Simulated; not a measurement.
Zn2+, 28 electrons, occupied as [Ar] 3d(3/2: 4, 5/2: 5) 4s1 (not the ground configuration).

Calculated with a radial shooting solver on a logarithmic mesh with Libxc functionals: Dirac Kohn-Sham, relativistic LDA (MacDonald-Vosko exchange, VWN5 correlation), spin-unpolarised, spherical densities, finite nucleus; Fermi nuclear charge, rms radius 3.9283 fm.

Energy parts (Ry):
total: -3580.74705
kinetic: 3639.72120
electron-nucleus: -8583.83688
Hartree: 1496.01286
exchange-correlation: -132.64423

Orbitals (lengths in bohr, moments of r in powers of bohr; r(max) is where P^2 peaks):
orbital  occ.  eigenvalue (Ry)       <r^4>      <r>   r(max)
1s1/2       2        -698.6276  0.00003019  0.05047  0.03302
2s1/2       2        -86.94174    0.006402   0.2267   0.1900
2p1/2       2        -76.98140    0.004546   0.1963   0.1503
2p3/2       4        -75.23895    0.004814   0.1997   0.1531
3s1/2       2        -11.55332      0.4627   0.6797   0.5885
3p1/2       2         -8.37810      0.5903   0.7011   0.5856
3p3/2       4         -8.14944      0.6266   0.7116   0.5937
3d3/2       4         -2.83383       1.964   0.8296   0.5551
3d5/2       5         -2.80502       2.018   0.8350   0.5580
4s1/2       1         -1.89011       40.51    2.120    1.830

The highest occupied level is 4s1/2 at -25.716 eV. Summed over all electrons, <r^2> = 18.20 bohr^2, which gives a Langevin (diamagnetic) susceptibility term of -14.4 x 10^-6 cm^3/mol. The electron density at the nucleus is 2.484e+04 e/bohr^3. The density falls to 0.001 e/bohr^3 at r = 3.34 bohr.

Timing: the calculation behind this took 0.13 s of wall time on one thread (processor not recorded).
